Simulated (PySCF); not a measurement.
# Fine-structure interval of Ds⁸³⁺ by level of theory

Ds⁸³⁺ [Ar] 3d9 [3d3/2^4 3d5/2^5, M_J = 5/2] → Ds⁸³⁺ [Ar] 3d9 [3d3/2^3 3d5/2^6, M_J = 3/2], as a difference of total energies. All numbers are calculated (PySCF 2.14, the two-component X2C-1e Hamiltonian, in an even-tempered Gaussian basis (14 s from 36 bohr⁻², ratio 2.8; 13 p from 46 bohr⁻², ratio 2.8; 8 d from 46 bohr⁻², ratio 2.8; 3 f from 160 bohr⁻², ratio 3)). Correlated levels: [Ne] frozen; the 58 highest virtual spinors dropped. "Screened" scales the spin-orbit matrix elements by Boettger's factors to mimic the two-electron term; Breit and QED terms are absent.

```csv
method,fine-structure interval (cm⁻¹)
GHF (screened spin-orbit),3606400
GMP2 (screened spin-orbit),3605400
GHF (bare spin-orbit),3976500
```
